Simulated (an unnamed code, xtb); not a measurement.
One start, two levels: CH9NSi2 (intended: SMILES N[SiH2]C[SiH3]), torsions set: N1-Si2-C3-Si4 = 120 deg, H5-N1-Si2-C3 = -120 deg, Si2-C3-Si4-H11 = 120 deg.

```xyz
13

N      0.7471     2.2859     0.2734
Si     0.7678     0.5723     0.7858
C     -0.8604    -0.2280     0.3443
Si    -0.5611    -1.6559    -0.8205
H      1.5290     2.4055    -0.4086
H     -0.1405     2.4297    -0.2577
H      1.8620    -0.1300     0.0992
H      0.9732     0.4982     2.2402
H     -1.3505    -0.6010     1.2669
H     -1.5172     0.5184    -0.1476
H     -1.0543    -2.8970    -0.2060
H     -1.2753    -1.4177    -2.0837
H      0.8800    -1.7802    -1.0858
```
Charge 0, spin multiplicity 1.

With GFN2-xTB as run in xtb the first stationary point (minimum) lies 0.48 eV below the start; the intended bonds are there; point group C1.

Question: What does PBE0/def2-TZVP, restricted as run in the unnamed code give from the same start?

Answer: The same connectivity: the first stationary point (minimum) lies 0.45 eV below the start; the intended bonds are there; point group C1.
Bond lengths (Å): N1–Si2 1.723, N1–H5 1.007, N1–H6 1.008, Si2–C3 1.868, Si2–H7 1.488, Si2–H8 1.496, C3–Si4 1.874, C3–H9 1.096, C3–H10 1.096, Si4–H11 1.490, Si4–H12 1.486, Si4–H13 1.487; angles (°): Si2–N1–H5 119.4, Si2–N1–H6 120.7, H5–N1–H6 110.6, N1–Si2–C3 109.6, N1–Si2–H7 106.0, N1–Si2–H8 114.7, C3–Si2–H7 110.7, C3–Si2–H8 108.4, H7–Si2–H8 107.5, Si2–C3–Si4 114.1, Si2–C3–H9 108.0, Si2–C3–H10 109.8, Si4–C3–H9 109.3, Si4–C3–H10 108.9 (the first ones only). PBE0: Another start of this set ends 0.011 eV lower at this level (same bonds; that end against this one: another conformation, N–Si–C–Si torsions 62° against 47°; C1). Bonds are judged by distance (1.2 times the sum of covalent radii, 1.32 for bridging hydrogen, 1.5 where pieces are held stiffly; atoms across a flat four-ring of two O, N, S or halogen bridges, and doubly bridged s-block atoms, are not joined).
